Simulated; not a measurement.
C2H10SiSn can be A, `C[CH]([SiH3])[SnH3]`, or B, `CC[SiH2][SnH3]`.

Computed with an electronic-structure code on PBE0-D4/def2-TZVP structures; ΔE is electronic, products minus reactants. CCSD(T)/CBS is the MP2 limit (def2-TZVPP, def2-QZVPP) plus CCSD(T) − MP2 in def2-TZVPP, frozen cores. DFT in def2-TZVPP. B3LYP here is the variant with VWN-RPA as its local correlation; programs differ in this. Elements past krypton have def2 core potentials. For Sn outer-core shells are correlated without core-valence functions, which leaves a few kJ/mol of doubt a bond. One conformer a species, not always the lowest.

A:

```xyz
14

C    -0.846    0.833   -1.113
C     0.326    0.317   -0.275
Si    0.790   -1.443   -0.701
Sn   -0.093    0.518    1.835
H    -0.621    0.789   -2.183
H    -1.097    1.871   -0.876
H    -1.749    0.236   -0.951
H     1.213    0.940   -0.441
H     1.120   -1.573   -2.150
H    -0.350   -2.355   -0.407
H     1.966   -1.886    0.096
H     1.280    0.128    2.774
H    -1.388   -0.515    2.257
H    -0.551    2.139    2.133
```

B:

Z-matrix (Å, degrees):
```
C
C 1 1.525
H 1 1.093 2 111.6
H 1 1.093 2 111.4 3 -119.8
H 1 1.093 2 111.5 3 120.1
Si 2 1.883 1 113.7 3 61.2
H 2 1.096 1 110.4 3 -177.8
H 2 1.095 1 110.6 3 -60.7
Sn 6 2.564 2 111.6 1 -59.6
H 6 1.491 2 110.0 1 60.6
H 6 1.490 2 110.5 1 179.5
H 9 1.711 6 110.9 2 -55.8
H 9 1.709 6 111.6 2 -175.8
H 9 1.710 6 111.8 2 63.8
```

Which is lower in electronic energy at CCSD(T)/CBS, and by how much? (Best estimate.)

The calculation gave: B, by 9.9 kcal/mol.

Give E(B) − E(A) in kcal/mol with MP2/def2-TZVPP, ωB97M-V, CCSD/def2-TZVPP, B2PLYP, B3LYP, PBE-D4, CCSD(T)/def2-TZVPP. (Best estimate.)

The program gave: MP2/def2-TZVPP -8.5, ωB97M-V -10.8, CCSD/def2-TZVPP -10.0, B2PLYP -11.1, B3LYP -12.6, PBE-D4 -13.0, CCSD(T)/def2-TZVPP -9.6. None reverses the order clearly.

Largest T1 diagnostic: 0.012.

In def2-TZVPP, CCSD(T) changes the Hartree–Fock value by +2.0 kcal/mol (the triples alone add +0.4 kcal/mol) and MP2 changes it by +3.0 kcal/mol. The D4 term adds +1.0 kcal/mol with B3LYP and +0.5 kcal/mol with PBE0; it sums over pairs of atoms, weighted by their polarisabilities, and B3LYP, whose exchange is more repulsive, gets the larger term.

Wall times of runs on species here (14 atoms): PBE0-D4/def2-TZVPP single point (2 runs), 1.6 to 3 s each; PBE-D4/def2-TZVPP single point (2 runs), 2.1 to 3.8 s each; wB97M-V/def2-TZVPP single point (2 runs), 3 to 3.4 s each; MP2/def2-QZVPP single point (2 runs), 3.3 to 3.7 s each; CCSD(T)/def2-TZVPP single point (2 runs), 3.7 to 4.2 s each; PBE0-D4/def2-TZVP relaxation (2 runs), 16 to 27 s each. They ran on one NVIDIA H100 GPU, with 2 threads of AMD EPYC 7R13. The hosts and some GPUs were shared, and the program was a development build.
